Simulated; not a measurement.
A set of 12 reactions (hydrolysis), with CCSD(T)/CBS values in kJ/mol:

```csv
reaction,ΔE
`N=C[S][SnH3]` + H₂O → `[OH][SnH3]` + `N=CS`,46.8
`[AlH2][SiH2][O][AlH][SiH3]` + H₂O → `[OH][AlH2]` + `[SiH3][O][AlH][SiH3]`,-97.8
`[CH3][AlH][SiH2][SeH]` + H₂O → `[CH3][AlH][OH]` + `[SiH3][SeH]`,-134.1
`OC(F)C1C=C1` + H₂O → `OC(O)F` + `C1=CC1`,21.4
`NC(O)(F)[SiH2]O` + H₂O → `NC(O)(O)F` + `O[SiH3]`,-3.6
`C[N](C)[MgH]` + H₂O → `[OH][MgH]` + `CNC`,-76.3
`O[SiH2]S[SiH](Cl)Cl` + H₂O → `O[SiH](Cl)Cl` + `O[SiH2]S`,-36.1
`[AlH2][SiH2]P` + H₂O → `O[SiH2][AlH2]` + PH₃,-47.1
`OBC(F)[SiH3]` + H₂O → `OBO` + `FC[SiH3]`,-124.4
`C[Si](F)(F)N=C=O` + H₂O → `C[Si](O)(F)F` + `N=C=O`,-11.6
`CC[BH][AlH][CH3]` + H₂O → `CCBO` + `[CH3][AlH2]`,-176.3
`NCCCF` + H₂O → `OCF` + `CCN`,21.1
```

Program: an electronic-structure code. Geometries: PBE0-D4/def2-TZVP. ΔE: electronic, gas phase. CCSD(T)/CBS adds triple-zeta CCSD(T) − MP2 to the extrapolated MP2 energy (def2 sets, frozen cores). This one scheme is used for every species. Functionals use def2-TZVPP. B3LYP here is the variant with VWN-RPA as its local correlation; programs differ in this. def2 core potentials past Kr. For Mg, Se, Sn outer-core shells are correlated without core-valence functions, which leaves a few kJ/mol of doubt a bond. Scalar relativity is left out up to krypton. Each species was taken in one conformer, which may not be the lowest. Close contacts that the SMILES don't draw, and that count in the energies: H···Al 1.82 Å in `[AlH2][SiH2][O][AlH][SiH3]`.

Task: Give the mean, mean absolute and largest difference (level minus CCSD(T)/CBS, kJ/mol) for: PBE-D4, PBE0-D4, B3LYP-D4, ωB97M-V, B2PLYP, r2SCAN, PBE0, B3LYP, CCSD/def2-TZVPP, CCSD(T)/def2-TZVPP, HF/def2-QZVPP, MP2/def2-QZVPP, HF/CBS(def2), CCSD/CBS(def2). (An estimate is asked.)

Result: Computed: 
```csv
level,mean,mean absolute,largest
PBE-D4,5.4,9.5,39.7
PBE0-D4,3.3,7.7,31.7
B3LYP-D4,-6.5,6.5,-15.9
ωB97M-V,-6.8,6.8,-11.9
B2PLYP,-12.1,12.1,-29.9
r2SCAN,-5.7,7.8,-13.4
PBE0,-1.5,7.6,20.7
B3LYP,-15.0,15.0,-36.7
CCSD/def2-TZVPP,-7.7,7.7,-18.0
CCSD(T)/def2-TZVPP,-4.4,4.9,-9.4
HF/def2-QZVPP,-27.7,27.7,-86.9
MP2/def2-QZVPP,-1.5,3.7,-11.3
HF/CBS(def2),-27.7,27.7,-87.1
CCSD/CBS(def2),-3.3,3.4,-12.6
```

The largest T1 diagnostic in the set is 0.018, for `N=C=O` (customary mark 0.02).

CCSD(T)/CBS is a level of theory with its own doubt, and the functionals carry their triple-zeta basis error, so these figures describe this set and don't rank the functionals.

Wall-clock times of runs on species here (3 to 15 atoms): PBE-D4/def2-TZVPP single point (37 runs), 0.25 to 6.5 s each on 2 to 4 threads, plus one NVIDIA H100 GPU for one of the runs; B97M-V/def2-TZVPP single point (28 runs), 0.55 to 17 s each on 2 to 4 threads; PBE0-D4/def2-TZVP relaxation (37 runs), 0.8 s to 3.3 min each on 2 to 4 threads, plus one NVIDIA H100 GPU for one of the runs; PBE0-D4/def2-TZVP vibrational analysis (27 runs), 0.8 s to 5 min each on 2 to 4 threads. They ran on various AMD EPYC, Arm Neoverse and Intel Xeon processors (where recorded). Some hosts and some GPUs were shared, so the times are rough. The program was a development build.
